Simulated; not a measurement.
Correlation energies from several functionals, in hartree. Species: Db5+ [Rn] 5f14; Se4+ [Ar] 3d10 4s2; Ne3+ [He] 2s2 2p3; Ca2+ [Ar]. All-electron calculation, non-relativistic Kohn-Sham, exchange-only LDA, spin-polarised, spherical densities, point nucleus. Program: a radial shooting solver on a logarithmic mesh with Libxc functionals. Every spin shell is full or empty, so the densities are truly spherical. Functionals are evaluated on that one density, not self-consistently.

functional,Db5+,Se4+,Ne3+,Ca2+
PW92,-11.103,-2.8606,-0.50939,-1.5113
Chachiyo,-10.996,-2.8210,-0.49270,-1.4854
PBEsol,-7.4305,-1.7115,-0.24054,-0.85707
AM05,-10.529,-2.6408,-0.45550,-1.3755
revTPSS,-6.7209,-1.5178,-0.21090,-0.75883
SCAN,-6.7377,-1.5049,-0.20095,-0.72406
r2SCAN,-6.7353,-1.5161,-0.20240,-0.73133
B95,-8.4082,-1.8301,-0.23341,-0.87749

Cost: 4 timed runs behind this took 0.13 to 0.46 s of wall time each, on one thread (processor not recorded).
